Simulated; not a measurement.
Values are calculated unless marked as measured or tabulated.
Gd3+, 61 electrons, occupied as [Xe] 4f6.75 5f0.25 (fractional occupations, a model configuration).

Code: a radial shooting solver on a logarithmic mesh with Libxc functionals. Model: Dirac Kohn-Sham, PBE, spin-unpolarised, spherical densities, point nucleus; open shells fill j = l - 1/2 first.

Energy parts (Ry):
total: -22557.0670
kinetic: 24602.5203
electron-nucleus: -55291.8045
Hartree: 8630.2352
exchange-correlation: -498.0179

Orbitals (lengths in bohr, moments of r in powers of bohr):
orbital	occ.	eigenvalue (Ry)	<r^2>	<1/r>	<r^4>	small-component weight
1s1/2	2	-3680.820	0.0006547	71.68	1.141e-06	5.69e-02
2s1/2	2	-609.1660	0.01021	17.10	0.0001808	1.26e-02
2p1/2	2	-578.4842	0.007417	17.07	0.0001119	1.26e-02
2p3/2	4	-527.3383	0.008652	15.09	0.0001470	1.17e-02
3s1/2	2	-136.6595	0.06814	6.232	0.007026	3.98e-03
3p1/2	2	-123.3750	0.06349	6.146	0.006391	3.92e-03
3p3/2	4	-112.8835	0.07056	5.643	0.007836	3.66e-03
3d3/2	4	-89.96648	0.05634	5.521	0.005675	3.54e-03
3d5/2	6	-87.68105	0.05831	5.395	0.006044	3.47e-03
4s1/2	2	-29.18781	0.3449	2.605	0.1730	1.27e-03
4p1/2	2	-24.01644	0.3629	2.499	0.1969	1.19e-03
4p3/2	4	-21.68034	0.4014	2.328	0.2409	1.10e-03
4d3/2	4	-13.16467	0.4598	2.111	0.3437	9.33e-04
4d5/2	6	-12.74198	0.4749	2.069	0.3668	9.09e-04
4f5/2	6	-2.72017	0.8933	1.553	2.005	5.48e-04
4f7/2	0.75	-2.66325	0.9166	1.536	2.120	5.39e-04
5s1/2	2	-5.64996	1.947	1.013	5.537	2.78e-04
5p1/2	2	-4.19758	2.403	0.9035	8.698	2.26e-04
5p3/2	4	-3.85853	2.683	0.8462	10.84	2.04e-04
5f5/2	0.25	-0.75591	24.23	0.2655	895.9	2.46e-05
5f7/2	0	-0.75448	24.38	0.2651	905.6	2.47e-05

The highest occupied level is 5f5/2 at -10.285 eV. The density falls to 0.001 e/bohr^3 at r = 3.36 bohr.

The run behind this needed 0.2 s (wall time) on one thread (processor not recorded).
